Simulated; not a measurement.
Species: Sn3+. Configuration: [Kr] 4d10 5s1. Method: scalar-relativistic Kohn-Sham, XLYP, spin-polarised, spherical densities, point nucleus; open shells are filled with parallel spins first (spin-orbit coupling, left out, can overturn this in heavy ions); computed with a radial shooting solver on a logarithmic mesh with Libxc functionals.

Unscreened Slater integrals over Kohn-Sham orbitals (hartree). They are taken over the spin-up orbitals. Empty in this configuration: 5p.

integral,value
"F0(5s,5s)",0.42423
"F0(5s,4d)",0.51339
"G2(5s,4d)",0.075352
"F0(5s,4p)",0.52771
"G1(5s,4p)",0.037374
"F0(5s,4s)",0.53228
"G0(5s,4s)",0.025194
"F0(5s,5p)",0.38932
"G1(5s,5p)",0.25969
"F0(4d,4d)",0.83417
"F2(4d,4d)",0.41843
"F4(4d,4d)",0.27531
"F0(4d,4p)",0.91245
"F2(4d,4p)",0.45714
"G1(4d,4p)",0.57979
"G3(4d,4p)",0.35644
"F0(4d,4s)",0.93996
"G2(4d,4s)",0.43488
"F0(4d,5p)",0.44960
"F2(4d,5p)",0.13147
"G1(4d,5p)",0.047733
"G3(4d,5p)",0.042519
"F0(4p,4p)",1.0165
"F2(4p,4p)",0.53283
"F0(4p,4s)",1.0547
"G1(4p,4s)",0.71649
"F0(4p,5p)",0.45965
"F2(4p,5p)",0.10724
"G0(4p,5p)",0.021577
"G2(4p,5p)",0.027583
"F0(4s,4s)",1.0982
"F0(4s,5p)",0.46301
"G1(4s,5p)",0.029312
"F0(5p,5p)",0.36342
"F2(5p,5p)",0.19849

The run behind this took 0.25 s on one thread (processor not recorded).
